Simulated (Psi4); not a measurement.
Psi4 was given this input:
```
memory 2 GB

molecule mol {
0 1
O     0.396888    2.209269    0.018375
C     0.186189    1.036415    0.008620
C     1.080336   -0.193703   -0.045208
C    -0.186189   -1.036415   -0.008620
O    -0.396888   -2.209269   -0.018375
C    -1.080336    0.193703    0.045208
H     1.746892   -0.320539    0.807456
H     1.678152   -0.293567   -0.950782
H    -1.746892    0.320539   -0.807456
H    -1.678152    0.293567    0.950782
}

set {
  basis cc-pvdz
  reference rhf
}

energy('scf')
print_variables()
```

**Question.** Estimate the dipole moment that Psi4 1.11 with HF/cc-pVDZ returns for this input.

**Answer.** 0.00 D

**Question.** What number of basis functions does HF/cc-pVDZ give?

**Answer.** 104

**Question.** What total energy does HF/cc-pVDZ give?

**Answer.** -303.511339 Ha
